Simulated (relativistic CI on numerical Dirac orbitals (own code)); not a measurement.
**Pu3+: 5f valence photoemission**

Computed with this model: Dirac-Coulomb-Breit CI, separate exchange-only KLI orbitals for each configuration, a model potential for QED, valence Slater integrals scaled by 0.7, multiplet model of photoemission in the sudden approximation; configurations [Rn] 5f5 → [Rn] 5f4; 300 K; Lorentzian 0.2 eV and Gaussian 0.3 eV FWHM. Energies are those of the free ion, without screening or charge transfer. The energies are binding energies and can lie tens of eV above those of solids. S is read from ⟨S²⟩ = S(S + 1).

free ion: ground-state S = 2.17, centroid 33.69 eV. Peaks (eV, height): 32.8 (100), 33.4 (24), 34.0 (46), 34.7 (25), 35.7 (13).

Strongest unbroadened transitions for free ion:

```tsv
Energy (eV)	Relative strength
32.84	100.0
33.43	14.8
33.92	0.5
34.02	40.4
34.31	3.9
34.36	1.5
34.58	0.7
34.69	7.2
34.77	0.6
34.78	14.5
35.18	0.5
35.53	1.7
35.58	0.5
35.61	1.0
35.72	8.9
36.07	0.9
36.13	5.3
36.48	0.9
```
